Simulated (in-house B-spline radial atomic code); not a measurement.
Ionisation energies with and without relativity, with size and susceptibility from the Dirac run. Dirac energy differences include first-order Breit, QED and recoil terms. NIST's values go from ground level to ground level; the uncertainty of those that are theory runs from under 0.1 % in few-electron ions to several per cent in heavy many-electron ones. Computed with an all-electron radial atomic-structure program (B-spline basis): non-relativistic Hartree-Fock and Dirac-Hartree-Fock, averages of the configuration (point nuclei without relativity, finite nuclei with it).

Some pairs differ by more than the removed electron.

| ion | configuration | configuration after | ionisation non-relativistic (eV) | ionisation Dirac Breit and QED (eV) | tabulated value (eV) | radius at density 0.001 (bohr) | diamagnetic susceptibility (10⁻⁶ cm³/mol) |
| --- | --- | --- | --- | --- | --- | --- | --- |
| Ca+ | [Ar] 4s1 | [Ne] 3s2 3p6 | 11.311 | 11.352 | 11.87172 | 4.349 | -24.609 |
| Ni+ | [Ar] 3d9 | [Ar] 3d8 | 16.784 | 16.612 | 18.16884 | 3.226 | -15.169 |
| Te+ | [Kr] 4d10 5s2 5p3 | [Kr] 4d10 5s2 5p2 | 17.148 | 17.187 | 18.6 | 4.282 | -39.644 |
| Ba+ | [Xe] 6s1 | [Kr] 4d10 5s2 5p6 | 9.061 | 9.359 | 10.00383 | 4.752 | -53.613 |
| Sm+ | [Xe] 4f6 6s1 | [Xe] 4f6 | 9.768 | 10.252 | 11.078 | 4.584 | -47.434 |
| Gd+ | [Xe] 4f7 5d1 6s1 | [Xe] 4f7 5d1 | 10.443 | 11.089 | 12.076 | 4.652 | -47.79 |
| Os+ | [Xe] 4f14 5d6 6s1 | [Xe] 4f14 5d6 | 13.285 | 15.163 | 17 | 4.186 | -42.023 |
| Th+ | [Rn] 6d1 7s2 | [Rn] 5f1 6d1 | - | 11.928 | 12.1 | 5.19 | -72.912 |
| Am+ | [Rn] 5f7 7s1 | [Rn] 5f7 | 9.299 | 10.800 | 11.7 | 4.586 | -58.606 |
| Lr+ | [Rn] 5f14 7s2 | [Rn] 5f14 7s1 | 10.963 | 13.086 | 14.54 | 4.672 | -56.736 |

Timing: 39 timed runs behind this took 0.05 to 2.5 s of wall time each (median 0.83 s), on one thread (processor not recorded).
